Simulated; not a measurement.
Species: Fm. Configuration: [Rn] 5f11.5 7s2 7p0.5 (fractional occupations, a model configuration).

Calculated with a radial shooting solver on a logarithmic mesh with Libxc functionals: scalar-relativistic Kohn-Sham, LDA (Slater exchange, Perdew-Wang correlation), spin-polarised, spherical densities, finite nucleus; open shells are filled with parallel spins first (spin-orbit coupling, left out, can overturn this in heavy ions); Fermi nuclear charge, rms radius 5.89 fm (estimated from 0.836 A^(1/3) + 0.57 fm).

Energy parts (hartree):
| part | energy |
|---|---|
| total | -34676.0565 |
| kinetic | 42350.9522 |
| electron-nucleus | -89242.6325 |
| Hartree | 12749.4157 |
| exchange-correlation | -533.7918 |

Orbitals (lengths in bohr, moments of r in powers of bohr):
orbital  occ.  eigenvalue (hartree)   <1/r>       <r^4>
1s up       1             -5235.339   143.6   1.242e-07
1s down     1             -5235.339   143.6   1.242e-07
2s up       1             -1011.838   33.92  0.00001627
2s down     1             -1011.837   33.92  0.00001627
2p up       3             -813.8337   26.91  0.00001626
2p down     3             -813.8329   26.91  0.00001626
3s up       1             -262.1867   12.39   0.0005722
3s down     1             -262.1738   12.39   0.0005721
3p up       3             -208.2549   10.45   0.0007316
3p down     3             -208.2413   10.45   0.0007316
3d up       5             -167.2515   9.592   0.0005721
3d down     5             -167.2404   9.592   0.0005721
4s up       1             -69.96036   5.435     0.01109
4s down     1             -69.95081   5.434     0.01109
4p up       3             -52.40029   4.664     0.01615
4p down     3             -52.39140   4.664     0.01614
4d up       5             -36.79226   4.207     0.01982
4d down     5             -36.78245   4.207     0.01980
4f up       7             -20.99627   3.869     0.02010
4f down     7             -20.98272   3.869     0.02008
5s up       1             -16.19695   2.521      0.1797
5s down     1             -16.15750   2.523      0.1792
5p up       3             -10.54487   2.139      0.3063
5p down     3             -10.49673   2.141      0.3055
5d up       5              -5.19446   1.796      0.5896
5d down     5              -5.14046   1.798      0.5893
5f up       7              -0.34786   1.230       4.942
5f down   4.5              -0.29753   1.221       5.468
6s up       1              -2.35690   1.069       4.332
6s down     1              -2.31145   1.064       4.403
6p up       3              -1.04859  0.8169       12.35
6p down     3              -1.01681  0.8104       12.75
7s up       1              -0.20233  0.3479       340.7
7s down     1              -0.19282  0.3467       347.1
7p up     0.5              -0.05896  0.2192        2241
7p down     0              -0.05071  0.2154        2554

The highest occupied level is 7p up at -1.604 eV. The density falls to 0.001 e/bohr^3 at r = 5.15 bohr. The spin density at the nucleus is -6.82 e/bohr^3 (1s -0.06, 2s -2.50, 3s -10.53, 4s 7.44, 5s -35.62, 6s 32.30, 7s 2.15). The electron density at the nucleus is 1.362e+07 e/bohr^3 (large components only).

Cost: the calculation behind this took 0.21 s (wall time) on one thread (processor not recorded).
